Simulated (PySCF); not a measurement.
**Nuclear quadrupole coupling in `COCc1cn[n-]c1`**

Compound: C5H7N2O (charge -1).
Geometry (GFN2-xTB, Å), atoms numbered from 1 in this order:
```xyz
15
C5H7N2O angstrom
C      1.914    0.467    0.387
O      1.512   -0.871    0.351
C      0.482   -1.111   -0.631
C     -0.740   -0.279   -0.487
C     -1.833   -0.451    0.370
N     -2.726    0.520    0.196
N     -2.267    1.349   -0.755
C     -1.087    0.893   -1.170
H      1.057    1.133    0.542
H      2.617    0.568    1.216
H      2.413    0.756   -0.552
H      0.258   -2.177   -0.507
H      0.928   -0.956   -1.631
H     -1.998   -1.240    1.091
H     -0.533    1.405   -1.947
```

Field gradients from the B3LYP/pcJ-1 density (PySCF, non-relativistic), principal values in atomic units, ordered |Vxx| ≤ |Vyy| ≤ |Vzz|:

```csv
atom,Vxx,Vyy,Vzz
O2,0.0328,1.9623,-1.9950
N6,0.3275,0.6675,-0.9949
N7,0.3160,0.6716,-0.9876
```

Question: Find the asymmetry η = (Vxx − Vyy)/Vzz and the couplings χ = eQV/h (234.96 MHz × Q in barn × V in au), with Q(17O) = −0.0256 b, Q(14N) = 0.02044 b.

Answer: 
```
atom                 environment  nucleus     η  χzz (MHz)  χxx (MHz)  χyy (MHz)
  O2                ether oxygen      17O  0.97      12.00      -0.20     -11.80
  N6  nitrogen bonded to C and N      14N  0.34     -4.778      1.573      3.206
  N7  nitrogen bonded to C and N      14N  0.36     -4.743      1.518      3.225
```

At O2 η is above 0.9: Vyy and Vzz are nearly equal in size and opposite in sign, so a small change could swap them and flip the sign of χzz. 

Question: What is Vzz at N7 in SI units (1 au = 9.71736 × 10²¹ V/m²)?

Answer: -0.9876 au = -9.597 × 10²¹ V/m².

Question: And the gradient at the other heavy atoms, for which no coupling is worked out here?

Answer: 
| atom | environment | Vzz (au) | η |
| --- | --- | --- | --- |
| C1 | methoxy carbon | 0.322 | 0.31 |
| C3 | sp3 carbon bound to oxygen | 0.397 | 0.14 |
| C4 | substituted aromatic carbon | -0.087 | 0.29 |
| C5 | aromatic CH next to a ring nitrogen | 0.096 | 0.75 |
| C8 | aromatic CH next to a ring nitrogen | 0.094 | 0.88 |

Were the hydrogens deuterons (Q(2H) = 0.00286 b), χzz would run from 183 kHz (H9 and H13) to 222 kHz (H14).

The structure is a single GFN2-xTB conformer in the gas phase; no vibrational or solvent corrections. The pcJ-1 basis has no diffuse functions, a weakness for an anion. GFN2-xTB bond lengths can be off by several hundredths of an ångström, more for odd bonds, and the gradients follow them. The small basis limits the accuracy of the gradients.

Timing: the B3LYP/pcJ-1 indirect spin-spin coupling run behind this (15 atoms in its input) took 1.9 min of wall time on one thread (processor not recorded).
